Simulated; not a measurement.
Values are calculated unless marked as measured or tabulated.
Mc, configuration [Rn] 5f14 6d10 7s2 7p3 (a chosen configuration; the ground configuration is not known). Level of theory: scalar-relativistic Kohn-Sham, BP86, spin-unpolarised, spherical densities, finite nucleus; Fermi nuclear charge, rms radius 6.1 fm (estimated from 0.836 A^(1/3) + 0.57 fm) (a radial shooting solver on a logarithmic mesh with Libxc functionals).

Unscreened Slater integrals over Kohn-Sham orbitals (cm^-1).

integral    value
F0(7p,7p)   60690
F2(7p,7p)   32342
F0(7p,7s)   71733
G1(7p,7s)   32759
F0(7p,6d)   75564
F2(7p,6d)   24220
G1(7p,6d)   10273
G3(7p,6d)  8197.6
F0(7p,6p)   77736
F2(7p,6p)   17043
G0(7p,6p)  2410.9
G2(7p,6p)  3370.1
F0(7s,7s)   96229
F0(7s,6d)  108980
G2(7s,6d)   36489
F0(7s,6p)  116210
G1(7s,6p)   14212
F0(6d,6d)  134790
F2(6d,6d)   72162
F4(6d,6d)   48721
F0(6d,6p)  152670
F2(6d,6p)   76484
G1(6d,6p)   86842
G3(6d,6p)   55037
F0(6p,6p)  183150
F2(6p,6p)  100520

Derived for the open shells (J is the average intra-shell exchange parameter used in DFT+U). 7p: J = F2/5 = 6468 cm^-1.

Timing: the run behind this took 0.22 s of wall time on one thread (processor not recorded).
